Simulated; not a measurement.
The numbers below are computed, except where a source is named.
Bk XLIV, configuration [Kr] 4d10 4f8. Level of theory: non-relativistic Kohn-Sham, LDA (Slater exchange, Perdew-Wang correlation), spin-unpolarised, spherical densities, point nucleus; relativity is left out, which matters for an element this heavy (a radial shooting solver on a logarithmic mesh with Libxc functionals).

Unscreened Slater integrals over Kohn-Sham orbitals (eV). Empty in this configuration: 5s.

integral    value
F0(4f,4f)  85.451
F2(4f,4f)  45.658
F4(4f,4f)  29.896
F6(4f,4f)  21.907
F0(4f,4d)  80.597
F2(4f,4d)  40.079
F4(4f,4d)  25.954
G1(4f,4d)  40.428
G3(4f,4d)  28.056
G5(4f,4d)  20.662
F0(4f,4p)  78.973
F2(4f,4p)  39.187
G2(4f,4p)  29.354
G4(4f,4p)  21.873
F0(4f,4s)  78.477
G3(4f,4s)  24.316
F0(4f,5s)  51.795
G3(4f,5s)  4.5643
F0(4d,4d)  77.821
F2(4d,4d)  39.856
F4(4d,4d)  27.115
F0(4d,4p)  76.384
F2(4d,4p)  39.235
G1(4d,4p)  47.710
G3(4d,4p)  30.820
F0(4d,4s)  75.908
G2(4d,4s)  36.310
F0(4d,5s)  51.000
G2(4d,5s)  5.1514
F0(4p,4p)  75.278
F2(4p,4p)  39.454
F0(4p,4s)  74.838
G1(4p,4s)  50.506
F0(4p,5s)  50.656
G1(4p,5s)  5.0786
F0(4s,4s)  74.456
F0(4s,5s)  50.527
G0(4s,5s)  3.7249
F0(5s,5s)  42.291

Derived for the open shells (J is the average intra-shell exchange parameter used in DFT+U). 4f: F4/F2 = 0.655, F6/F2 = 0.480, J = (286 F2 + 195 F4 + 250 F6)/6435 = 3.786 eV.

Timing: the calculation behind this took 0.1 s of wall time on one thread (processor not recorded).
